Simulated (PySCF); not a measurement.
Isomers of C7H10O. Computed with PySCF, PBE0-D3(BJ)/def2-SVP geometry optimisation, gas phase. Energies are electronic, without zero-point or thermal terms, for one conformer each. No frequencies were run at this level. Point groups hold within 0.08 Å.

Question: Rank from lowest to highest electronic energy at this level (kcal/mol).
A. `[CH3:1][O:2][C:3]1=[CH:4][CH2:5][CH2:6][CH:7]=[CH:8]1` with C1–O2–C3–C4 -1°, C3–C4–C5–C6 32°, C4–C5–C6–C7 -44°, C5–C6–C7–C8 31°, O2–C3–C8–C7 167°
B. `[CH2:1]=[CH:2][CH2:3][C:4](=[CH2:5])[C:6]([CH3:7])=[O:8]` with C1–C2–C3–C4 -128°, C2–C3–C4–C5 -105°, C3–C4–C6–C7 11°
C. `[CH3:1][CH2:2][CH2:3][c:4]1[cH:5][cH:6][o:7][cH:8]1` with C1–C2–C3–C4 -62°, C2–C3–C4–C5 -64°
D. `[CH3:1][C:2]([CH3:3])=[C:4]=[C:5]([CH3:6])[CH:7]=[O:8]` with C4–C5–C7–O8 180°
E. `[CH3:1][C@@H:2]1[CH2:3][CH:4]=[CH:5][C:6](=[O:7])[CH2:8]1` with C1–C2–C3–C4 -173°, C2–C3–C4–C5 21°, C4–C5–C6–O7 -178°, C5–C6–C8–C2 -33°
F. `[O:1]=[C:2]([CH:3]1[CH2:4][CH2:5]1)[CH:6]1[CH2:7][CH2:8]1` with O1–C2–C3–C4 31°, O1–C2–C6–C7 -35°
G. `O=C1C[C@@H]2CC[C@H]1C2`
H. `[CH2:1]=[C:2]([CH3:3])/[C:4]([CH3:5])=[CH:6]\[CH:7]=[O:8]` with C1–C2–C4–C5 129°, C4–C6–C7–O8 175°

Answer: G (0.0), E (7.6), C (16.4), A (31.6), F (34.9), H (36.5), B (38.7), D (42.0).

As drawn, the highest has cumulated double bonds and a C=C bond outside aromatic rings, which the lowest lacks. Neighbours under 2.5 kcal/mol apart (O=C(C1CC1)C1CC1 and C=C(C)/C(C)=C\C=O; C=C(C)/C(C)=C\C=O and C=CCC(=C)C(C)=O) can change places with a better method, another conformer or zero-point energy.

```json
{"SMILES": "O=C1C[C@@H]2CC[C@H]1C2", "E (Eh)": "-347.35029", "E rel (kcal/mol)": "0.0", "dipole (D)": "3.04", "point group": "C1", "A, B, C (MHz)": "3461, 2118, 1900"}
{"SMILES": "C[C@@H]1CC=CC(=O)C1", "E (Eh)": "-347.33823", "E rel (kcal/mol)": "7.6", "dipole (D)": "3.76", "point group": "C1", "A, B, C (MHz)": "3381, 1758, 1212"}
{"SMILES": "CCCc1ccoc1", "E (Eh)": "-347.32419", "E rel (kcal/mol)": "16.4", "dipole (D)": "0.81", "point group": "C1", "A, B, C (MHz)": "4403, 1272, 1225"}
{"SMILES": "COC1=CCCC=C1", "E (Eh)": "-347.29996", "E rel (kcal/mol)": "31.6", "dipole (D)": "0.94", "point group": "C1", "A, B, C (MHz)": "4522, 1497, 1169"}
{"SMILES": "O=C(C1CC1)C1CC1", "E (Eh)": "-347.29460", "E rel (kcal/mol)": "34.9", "dipole (D)": "2.56", "point group": "near C2v", "A, B, C (MHz)": "5637, 1188, 1156"}
{"SMILES": "C=C(C)/C(C)=C\\C=O", "E (Eh)": "-347.29211", "E rel (kcal/mol)": "36.5", "dipole (D)": "4.40", "point group": "C1", "A, B, C (MHz)": "3066, 1345, 1058"}
{"SMILES": "C=CCC(=C)C(C)=O", "E (Eh)": "-347.28868", "E rel (kcal/mol)": "38.7", "dipole (D)": "2.83", "point group": "C1", "A, B, C (MHz)": "3004, 1493, 1112"}
{"SMILES": "CC(C)=C=C(C)C=O", "E (Eh)": "-347.28335", "E rel (kcal/mol)": "42.0", "dipole (D)": "3.96", "point group": "Cs", "A, B, C (MHz)": "3799, 974.7, 942.9"}
```

Time and hardware: 8 timed runs behind this (PBE0-D3(BJ)/def2-SVP geometry optimisation; inputs of 18 atoms) took 26 s to 2.5 min of wall time each (median 64 s), on one thread of various AMD EPYC and Arm Neoverse processors (where recorded). Some hosts were shared with other jobs, which can slow a run.
